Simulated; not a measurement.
input.yaml

```yaml
crystal:
  periodic: [false, false, false]
  atoms:
    - { symbol: Si, position_ang: [-0.381937, -0.103366, -0.028793] }
    - { symbol: H, position_ang: [1.159521, -0.505864, -0.549932] }
    - { symbol: Cl, position_ang: [-0.873615, -1.676861, -1.324055] }
    - { symbol: Cl, position_ang: [-0.859346, -0.878619, 1.799028] }
    - { symbol: Cl, position_ang: [-1.561014, 1.381751, -0.805742] }
    - { symbol: H, position_ang: [1.413479, 0.241384, -0.036144] }
    - { symbol: Cl, position_ang: [1.102913, 1.541475, 0.945639] }
basis:
  gaussian: { orbitals: def2-SVP }
hamiltonian:
  xc: r2scan
md:
  timestep: 0.5
  n_steps: 73
  ensemble: nve
  temperature: 300.0
  initial_velocities: maxwell_boltzmann
  seed: 6354
```

Launched with:

```bash
$ dft run input.yaml --threads 2 --pin off --max-ram 3072MiB --backend cpu --events-out ev --progress --plain --runs-dir out
```

Hardware: 2 threads of Intel(R) Xeon(R) Platinum 8488C (Sapphire Rapids), with other jobs on the host.

Task: Roughly how long does this run take, and how much memory?

Result: 4.8 min, with a peak of 0.19 GiB, for 74 ionic steps.
